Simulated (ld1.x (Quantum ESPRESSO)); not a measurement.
Debugging a pseudopotential input (plutonium (Pu), ld1.x (Quantum ESPRESSO) 7.5)

Command:

```bash
ld1.x < Pu.in > Pu.out
```

Input:

```
&input
   title='Pu', zed=94., rel=2, dft='WC', iswitch=3,
   config='[Rn] 5f6 6d1 7s1 7p0', rel_dist='average',
   nld=7, rlderiv=3.95, eminld=-6.0, emaxld=5.0, deld=0.02
 /
 &inputp
   pseudotype=3, tm=.true., lloc=-1, rcloc=1.15,
   nlcc=.true., rcore=0.80,
   which_augfun='PSQ', rmatch_augfun_nc=.true.,
   file_pseudopw='Pu.UPF', file_wfcaegen='ae.wfc', file_wfcncgen='nc.wfc', file_beta='beta', file_chi='chi', file_wfcusgen='us.wfc'
 /
8
6S  1  0   3.00   0.00  1.90  2.20  0.0
7S  2  0   1.00   0.00  1.90  2.20  0.0
6P  2  1   6.00   0.00  2.35  2.75  0.0
7P  3  1   0.00   0.00  2.35  2.75  0.0
6D  3  2   1.00   0.00  3.30  3.65  0.0
6D  3  2   0.00   1.10  3.30  3.65  0.0
5F  4  3   6.00   0.00  0.90  1.10  0.0
5F  4  3   0.00   3.20  0.90  1.10  0.0
 &test
   configts(1)='5f6 6s2 6p6 6d1 7s1 7p0'
 /
```

Output:

```
Program LD1 v.7.5

 %%%%%%%%%%%%%%%%%%%%%%%%%%%%%%%%%%%%%%%%%%%%%%%%%%%%%%%%%%%%%%%%%%%%%%%%%%%%%%
     Error in routine read_psconfig (1):
     ps-label wrong?
 %%%%%%%%%%%%%%%%%%%%%%%%%%%%%%%%%%%%%%%%%%%%%%%%%%%%%%%%%%%%%%%%%%%%%%%%%%%%%%

     stopping ...
```

Problem. This input was made by a single change from one that runs to its end. What was changed?

Solution. The change: occupation of 6S in the list raised by one against config. The program refuses the input: "read_psconfig: ps-label wrong?".
